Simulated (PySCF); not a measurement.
## A computed series [M(NH3)3]3+

Computed with PySCF 2.14.0, PBE0, def2-SVP on the ligands, density fitting, scalar-relativistic core potentials, no spin-orbit coupling, vacuum. Each member is relaxed from one template within its symmetry. Distances are means of the shortest metal–ligand contacts, charges and spins Mulliken's; removal energies are rigid, with the ligand's formal charge and no counterpoise, so too large; for an anion taken off a cation in vacuum most of it is the attraction of opposite charges, and multiply charged cations can part far more cheaply with an electron moved from ligand to metal. lcecp potentials hold a fixed number of 4f electrons in the core, out of states, spins and gaps.

```tsv
metal	basis on the metal	state	point group	M–NH3 (Å)	charge on M (e)	spin on M (e)	removal of one NH3 (eV)	strongest infrared band, degenerate modes summed (cm⁻¹)	unstable modes (below −25 cm⁻¹)
La	lcecp-1-SVP with ECP46	singlet	C3	2.564	1.95	0.00	3.59	–	1 (soft)
Ce	lcecp-1-SVP with ECP47	singlet + 4f1 in core	C3	2.534	1.93	–	3.67	3358	0
Nd	lcecp-1-SVP with ECP49	singlet + 4f3 in core	C3	2.474	1.85	–	3.85	3351	0 (lowest -14 cm⁻¹, within noise)
Sm	lcecp-1-SVP with ECP51	singlet + 4f5 in core	C3	2.457	1.86	–	3.90	–	not given
Dy	lcecp-1-SVP with ECP55	singlet + 4f9 in core	C3	2.395	1.81	–	4.11	–	3 (soft)
Yb	lcecp-1-SVP with ECP59	singlet + 4f13 in core	C3	2.341	1.78	–	4.30	–	not given
Tl	def2-SVP with ECP60	singlet	C3h	2.263	1.12	0.00	5.33	–	2 (soft)
Cm	Stuttgart RSC 1997 with ECP60	octet	C3	2.436	1.65	7.06	4.00	–	2 (soft)
```

**Question.** What does the calculation give for Gd, lcecp-1-SVP with ECP53?

**Answer.** state: singlet + 4f7 in core, point group: C3, M–NH3 (Å): 2.425, charge on M (e): 1.85, removal of one NH3 (eV): 4.00, unstable modes (below −25 cm⁻¹): 3 (soft).
```xyz
13

Gd    0.0000    0.0000   -0.7408
N     2.2979   -0.0008    0.0337
H     2.5124   -0.6164    0.8397
H     2.9961   -0.3021   -0.6725
H     2.6700    0.9162    0.3417
N    -1.1482    1.9904    0.0337
H    -0.7224    2.4840    0.8397
H    -1.2365    2.7458   -0.6725
H    -2.1285    1.8542    0.3417
N    -1.1496   -1.9896    0.0337
H    -1.7900   -1.8676    0.8397
H    -1.7597   -2.4437   -0.6725
H    -0.5415   -2.7704    0.3417
```

From La to Yb the M–NH3 distance shrinks by 0.22 Å, the lanthanide contraction, and the energy to remove one NH3 rises by 0.71 eV.

Members with unstable modes aren't minima as they stand: saddle points kept by symmetry or, where the modes are soft, flat surfaces and noise. Moved off a saddle point of the template and relaxed again: La, Ce, Nd, Sm, Gd, Dy, Yb, Cm. One start shape was tried for each, so a minimum needn't be the lowest isomer. Open shells may have lower solutions than those found.

Timing: 34 timed runs behind this (inputs of 13 atoms) took 1 s to 5.8 min of wall time each (median 28 s), on 2 to 4 threads of various Arm Neoverse and Intel Xeon processors. The hosts were shared with other jobs, which can slow a run.
